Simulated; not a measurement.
**Molecular dynamics of GaH5SSi**

Input:

```yaml
crystal:
  periodic: [false, false, false]
  atoms:
    - { symbol: Ga, position_ang: [-1.332167, -0.458299, -0.837479] }
    - { symbol: Si, position_ang: [0.725789, 0.473425, 0.689873] }
    - { symbol: S, position_ang: [-0.271222, -1.86001, -2.019215] }
    - { symbol: H, position_ang: [0.429629, -0.740706, -0.667925] }
    - { symbol: H, position_ang: [-2.54539, 0.365583, -0.291807] }
    - { symbol: H, position_ang: [2.180901, 0.086907, 0.646944] }
    - { symbol: H, position_ang: [0.616401, 1.950727, 0.408437] }
    - { symbol: H, position_ang: [0.195956, 0.182374, 2.070973] }
basis:
  gaussian: { orbitals: def2-SVP }
hamiltonian:
  xc: pbe
md:
  timestep: 0.5
  n_steps: 200
  ensemble: nve
  temperature: 300.0
  initial_velocities: maxwell_boltzmann
  seed: 7865
```

Command:

```bash
$ dft run input.yaml --threads 2 --pin off --max-ram 3072MiB --backend cpu --events-out ev --progress --plain --runs-dir out
```

It starts at the highest image of a converged band, a first-order saddle point between two minima.

Output, in part (one step line in 3, the closing report, with atoms numbered from 0):

```
md step     0: t =     0.00 fs  T =   300.0 K  F+E_penalty+E_count = -71141.62066528 eV  E_kin = 0.232668 eV  conserved = -71141.38799728 eV  (26 SCF iters)
md step     3: t =     1.50 fs  T =   270.3 K  F+E_penalty+E_count = -71141.59741227 eV  E_kin = 0.209653 eV  conserved = -71141.38775894 eV  (31 SCF iters)
md step     6: t =     3.00 fs  T =   215.4 K  F+E_penalty+E_count = -71141.55449883 eV  E_kin = 0.167077 eV  conserved = -71141.38742166 eV  (30 SCF iters)
md step     9: t =     4.50 fs  T =   192.0 K  F+E_penalty+E_count = -71141.53620947 eV  E_kin = 0.148913 eV  conserved = -71141.38729650 eV  (30 SCF iters)
md step    12: t =     6.00 fs  T =   222.1 K  F+E_penalty+E_count = -71141.55967478 eV  E_kin = 0.172229 eV  conserved = -71141.38744590 eV  (31 SCF iters)
md step    15: t =     7.50 fs  T =   280.7 K  F+E_penalty+E_count = -71141.60541443 eV  E_kin = 0.217726 eV  conserved = -71141.38768856 eV  (30 SCF iters)
md step    18: t =     9.00 fs  T =   329.4 K  F+E_penalty+E_count = -71141.64315921 eV  E_kin = 0.255481 eV  conserved = -71141.38767866 eV  (28 SCF iters)
md step    21: t =    10.50 fs  T =   376.0 K  F+E_penalty+E_count = -71141.67886882 eV  E_kin = 0.291645 eV  conserved = -71141.38722377 eV  (29 SCF iters)
md step    24: t =    12.00 fs  T =   499.4 K  F+E_penalty+E_count = -71141.77427880 eV  E_kin = 0.387300 eV  conserved = -71141.38697908 eV  (29 SCF iters)
md step    27: t =    13.50 fs  T =   737.3 K  F+E_penalty+E_count = -71141.95996350 eV  E_kin = 0.571783 eV  conserved = -71141.38818062 eV  (28 SCF iters)
md step    30: t =    15.00 fs  T =   930.1 K  F+E_penalty+E_count = -71142.11067930 eV  E_kin = 0.721315 eV  conserved = -71141.38936424 eV  (26 SCF iters)
md step    33: t =    16.50 fs  T =  1007.0 K  F+E_penalty+E_count = -71142.16756038 eV  E_kin = 0.780992 eV  conserved = -71141.38656794 eV  (27 SCF iters)
md step    36: t =    18.00 fs  T =  1311.0 K  F+E_penalty+E_count = -71142.40527112 eV  E_kin = 1.016740 eV  conserved = -71141.38853131 eV  (29 SCF iters)
md step    39: t =    19.50 fs  T =  1602.3 K  F+E_penalty+E_count = -71142.63298812 eV  E_kin = 1.242677 eV  conserved = -71141.39031105 eV  (29 SCF iters)
md step    42: t =    21.00 fs  T =  1600.9 K  F+E_penalty+E_count = -71142.63000877 eV  E_kin = 1.241565 eV  conserved = -71141.38844395 eV  (29 SCF iters)
md step    45: t =    22.50 fs  T =  1552.5 K  F+E_penalty+E_count = -71142.59153751 eV  E_kin = 1.204087 eV  conserved = -71141.38745004 eV  (29 SCF iters)
md step    48: t =    24.00 fs  T =  1638.9 K  F+E_penalty+E_count = -71142.65861475 eV  E_kin = 1.271066 eV  conserved = -71141.38754904 eV  (28 SCF iters)
md step    51: t =    25.50 fs  T =  1856.0 K  F+E_penalty+E_count = -71142.82752610 eV  E_kin = 1.439417 eV  conserved = -71141.38810950 eV  (28 SCF iters)
md step    54: t =    27.00 fs  T =  2098.4 K  F+E_penalty+E_count = -71143.01673872 eV  E_kin = 1.627403 eV  conserved = -71141.38933564 eV  (28 SCF iters)
md step    57: t =    28.50 fs  T =  2159.5 K  F+E_penalty+E_count = -71143.06517862 eV  E_kin = 1.674784 eV  conserved = -71141.39039457 eV  (28 SCF iters)
md step    60: t =    30.00 fs  T =  1965.3 K  F+E_penalty+E_count = -71142.91117521 eV  E_kin = 1.524192 eV  conserved = -71141.38698302 eV  (28 SCF iters)
md step    63: t =    31.50 fs  T =  1989.9 K  F+E_penalty+E_count = -71142.93090467 eV  E_kin = 1.543266 eV  conserved = -71141.38763905 eV  (28 SCF iters)
md step    66: t =    33.00 fs  T =  2154.7 K  F+E_penalty+E_count = -71143.06157558 eV  E_kin = 1.671116 eV  conserved = -71141.39045983 eV  (28 SCF iters)
md step    69: t =    34.50 fs  T =  2032.3 K  F+E_penalty+E_count = -71142.96491048 eV  E_kin = 1.576185 eV  conserved = -71141.38872554 eV  (29 SCF iters)
md step    72: t =    36.00 fs  T =  1808.7 K  F+E_penalty+E_count = -71142.79005328 eV  E_kin = 1.402736 eV  conserved = -71141.38731731 eV  (29 SCF iters)
md step    75: t =    37.50 fs  T =  1719.0 K  F+E_penalty+E_count = -71142.72040835 eV  E_kin = 1.333201 eV  conserved = -71141.38720703 eV  (29 SCF iters)
md step    78: t =    39.00 fs  T =  1784.1 K  F+E_penalty+E_count = -71142.77187584 eV  E_kin = 1.383714 eV  conserved = -71141.38816230 eV  (29 SCF iters)
md step    81: t =    40.50 fs  T =  1829.4 K  F+E_penalty+E_count = -71142.80883502 eV  E_kin = 1.418843 eV  conserved = -71141.38999208 eV  (29 SCF iters)
md step    84: t =    42.00 fs  T =  1583.0 K  F+E_penalty+E_count = -71142.61763037 eV  E_kin = 1.227673 eV  conserved = -71141.38995687 eV  (29 SCF iters)
md step    87: t =    43.50 fs  T =  1164.6 K  F+E_penalty+E_count = -71142.28897659 eV  E_kin = 0.903221 eV  conserved = -71141.38575546 eV  (28 SCF iters)
md step    90: t =    45.00 fs  T =  1140.2 K  F+E_penalty+E_count = -71142.27254376 eV  E_kin = 0.884279 eV  conserved = -71141.38826509 eV  (28 SCF iters)
md step    93: t =    46.50 fs  T =  1205.8 K  F+E_penalty+E_count = -71142.32538961 eV  E_kin = 0.935207 eV  conserved = -71141.39018219 eV  (29 SCF iters)
md step    96: t =    48.00 fs  T =  1000.7 K  F+E_penalty+E_count = -71142.16449727 eV  E_kin = 0.776141 eV  conserved = -71141.38835630 eV  (30 SCF iters)
md step    99: t =    49.50 fs  T =   750.8 K  F+E_penalty+E_count = -71141.96918749 eV  E_kin = 0.582255 eV  conserved = -71141.38693272 eV  (30 SCF iters)
md step   102: t =    51.00 fs  T =   702.6 K  F+E_penalty+E_count = -71141.93144665 eV  E_kin = 0.544876 eV  conserved = -71141.38657057 eV  (29 SCF iters)
md step   105: t =    52.50 fs  T =   921.6 K  F+E_penalty+E_count = -71142.10212157 eV  E_kin = 0.714729 eV  conserved = -71141.38739218 eV  (29 SCF iters)
md step   108: t =    54.00 fs  T =  1253.9 K  F+E_penalty+E_count = -71142.36212952 eV  E_kin = 0.972503 eV  conserved = -71141.38962669 eV  (29 SCF iters)
md step   111: t =    55.50 fs  T =  1357.8 K  F+E_penalty+E_count = -71142.44344942 eV  E_kin = 1.053067 eV  conserved = -71141.39038253 eV  (28 SCF iters)
md step   114: t =    57.00 fs  T =  1238.8 K  F+E_penalty+E_count = -71142.34686929 eV  E_kin = 0.960734 eV  conserved = -71141.38613495 eV  (27 SCF iters)
md step   117: t =    58.50 fs  T =  1452.8 K  F+E_penalty+E_count = -71142.51540604 eV  E_kin = 1.126768 eV  conserved = -71141.38863843 eV  (27 SCF iters)
md step   120: t =    60.00 fs  T =  1711.4 K  F+E_penalty+E_count = -71142.71762356 eV  E_kin = 1.327272 eV  conserved = -71141.39035176 eV  (28 SCF iters)
md step   123: t =    61.50 fs  T =  1675.0 K  F+E_penalty+E_count = -71142.68778301 eV  E_kin = 1.299024 eV  conserved = -71141.38875864 eV  (28 SCF iters)
md step   126: t =    63.00 fs  T =  1538.2 K  F+E_penalty+E_count = -71142.58062036 eV  E_kin = 1.192980 eV  conserved = -71141.38764007 eV  (28 SCF iters)
md step   129: t =    64.50 fs  T =  1501.1 K  F+E_penalty+E_count = -71142.55145667 eV  E_kin = 1.164181 eV  conserved = -71141.38727547 eV  (28 SCF iters)
md step   132: t =    66.00 fs  T =  1627.2 K  F+E_penalty+E_count = -71142.64999415 eV  E_kin = 1.262008 eV  conserved = -71141.38798578 eV  (28 SCF iters)
md step   135: t =    67.50 fs  T =  1785.5 K  F+E_penalty+E_count = -71142.77471608 eV  E_kin = 1.384734 eV  conserved = -71141.38998254 eV  (26 SCF iters)
md step   138: t =    69.00 fs  T =  1702.6 K  F+E_penalty+E_count = -71142.70991129 eV  E_kin = 1.320461 eV  conserved = -71141.38944987 eV  (28 SCF iters)
md step   141: t =    70.50 fs  T =  1564.6 K  F+E_penalty+E_count = -71142.59941482 eV  E_kin = 1.213427 eV  conserved = -71141.38598775 eV  (27 SCF iters)
md step   144: t =    72.00 fs  T =  1780.9 K  F+E_penalty+E_count = -71142.77117802 eV  E_kin = 1.381157 eV  conserved = -71141.39002074 eV  (26 SCF iters)
md step   147: t =    73.50 fs  T =  1840.3 K  F+E_penalty+E_count = -71142.81726121 eV  E_kin = 1.427280 eV  conserved = -71141.38998137 eV  (25 SCF iters)
md step   150: t =    75.00 fs  T =  1624.6 K  F+E_penalty+E_count = -71142.64769410 eV  E_kin = 1.259983 eV  conserved = -71141.38771144 eV  (26 SCF iters)
md step   153: t =    76.50 fs  T =  1458.8 K  F+E_penalty+E_count = -71142.51837856 eV  E_kin = 1.131404 eV  conserved = -71141.38697463 eV  (27 SCF iters)
md step   156: t =    78.00 fs  T =  1488.5 K  F+E_penalty+E_count = -71142.54181227 eV  E_kin = 1.154451 eV  conserved = -71141.38736123 eV  (28 SCF iters)
md step   159: t =    79.50 fs  T =  1651.2 K  F+E_penalty+E_count = -71142.66926809 eV  E_kin = 1.280585 eV  conserved = -71141.38868356 eV  (28 SCF iters)
md step   162: t =    81.00 fs  T =  1720.7 K  F+E_penalty+E_count = -71142.72497270 eV  E_kin = 1.334521 eV  conserved = -71141.39045156 eV  (28 SCF iters)
md step   165: t =    82.50 fs  T =  1508.4 K  F+E_penalty+E_count = -71142.55764601 eV  E_kin = 1.169825 eV  conserved = -71141.38782098 eV  (27 SCF iters)
md step   168: t =    84.00 fs  T =  1467.7 K  F+E_penalty+E_count = -71142.52445239 eV  E_kin = 1.138262 eV  conserved = -71141.38619062 eV  (27 SCF iters)
md step   171: t =    85.50 fs  T =  1785.4 K  F+E_penalty+E_count = -71142.77534517 eV  E_kin = 1.384719 eV  conserved = -71141.39062594 eV  (28 SCF iters)
md step   174: t =    87.00 fs  T =  1841.9 K  F+E_penalty+E_count = -71142.81828690 eV  E_kin = 1.428484 eV  conserved = -71141.38980274 eV  (29 SCF iters)
md step   177: t =    88.50 fs  T =  1637.3 K  F+E_penalty+E_count = -71142.65777956 eV  E_kin = 1.269828 eV  conserved = -71141.38795138 eV  (29 SCF iters)
md step   180: t =    90.00 fs  T =  1465.7 K  F+E_penalty+E_count = -71142.52374420 eV  E_kin = 1.136701 eV  conserved = -71141.38704365 eV  (28 SCF iters)
md step   183: t =    91.50 fs  T =  1485.4 K  F+E_penalty+E_count = -71142.53946292 eV  E_kin = 1.152003 eV  conserved = -71141.38745971 eV  (29 SCF iters)
md step   186: t =    93.00 fs  T =  1612.9 K  F+E_penalty+E_count = -71142.64040092 eV  E_kin = 1.250889 eV  conserved = -71141.38951216 eV  (28 SCF iters)
md step   189: t =    94.50 fs  T =  1519.5 K  F+E_penalty+E_count = -71142.56941891 eV  E_kin = 1.178460 eV  conserved = -71141.39095926 eV  (29 SCF iters)
md step   192: t =    96.00 fs  T =  1099.2 K  F+E_penalty+E_count = -71142.23915014 eV  E_kin = 0.852462 eV  conserved = -71141.38668764 eV  (26 SCF iters)
md step   195: t =    97.50 fs  T =   961.6 K  F+E_penalty+E_count = -71142.13320989 eV  E_kin = 0.745772 eV  conserved = -71141.38743832 eV  (29 SCF iters)
md step   198: t =    99.00 fs  T =  1040.2 K  F+E_penalty+E_count = -71142.19684797 eV  E_kin = 0.806718 eV  conserved = -71141.39013046 eV  (29 SCF iters)
md step   200: t =   100.00 fs  T =   964.9 K  F+E_penalty+E_count = -71142.13732896 eV  E_kin = 0.748328 eV  conserved = -71141.38900119 eV  (27 SCF iters)
Total energy: -71142.13736774 eV, -2614.4253263916 hartree
Atom 0 at    -1.076272    -0.501636    -0.846678 Å, force    -0.206802     2.765903     2.122245 eV/Å
Atom 1 at     0.528035     0.768349     0.922562 Å, force    -2.099917     0.265400    -0.489802 eV/Å
Atom 2 at    -0.613633    -1.980384    -2.168773 Å, force     2.031939    -3.271254    -1.701581 eV/Å
Atom 3 at     0.623910    -2.416712    -1.646751 Å, force    -0.770903     0.389414    -0.595859 eV/Å
Atom 4 at    -2.645794    -0.407212    -1.279845 Å, force     0.330469     0.581695     0.559897 eV/Å
Atom 5 at     1.668115     1.791516     0.985217 Å, force     0.030730    -0.730063    -0.450113 eV/Å
Atom 6 at    -0.681738     1.796954     0.997080 Å, force     0.722864    -0.698572     0.684898 eV/Å
Atom 7 at     0.613222    -0.310719     2.020764 Å, force    -0.038381     0.697477    -0.129685 eV/Å
Dipole moment:     0.282381    -0.031039     0.151619 e Å
```

The run went to its last step. The conserved energy stayed within 0.37 meV per atom of its start (net change -0.13 meV per atom), so the integration is sound. The system heated up, since it started high on the potential surface and ran downhill. A run of 0.1 ps of so small a system gives no equilibrium averages. The orbitals stay closed-shell, which can raise the energy where a bond breaks towards radicals; this wasn't checked here.

The step under study would form Si2–H4 and break Ga1–Si2, S3–H4. These pairs go: Si2–H4 1.85 → 4.09 Å, Ga1–Si2 2.73 → 2.70 Å, S3–H4 1.89 → 1.41 Å. In the last frame they stand as before the step (other bonds may differ from the relaxed reactants and products). Also parted: Ga1–H4 1.79 → 2.68 Å. It ends as one piece, GaH5SSi. Pairs count as bonded within 1.25 times the sum of covalent radii (0.12 Å more for H–H).

Last frame:

```xyz
8
Properties=species:S:1:pos:R:3
Ga -1.076 -0.502 -0.847
Si 0.528 0.768 0.923
S -0.614 -1.980 -2.169
H 0.624 -2.417 -1.647
H -2.646 -0.407 -1.280
H 1.668 1.792 0.985
H -0.682 1.797 0.997
H 0.613 -0.311 2.021
```

The run took 4.8 min on 2 threads of Arm Neoverse V1, on a shared host, peak memory 0.13 GiB.
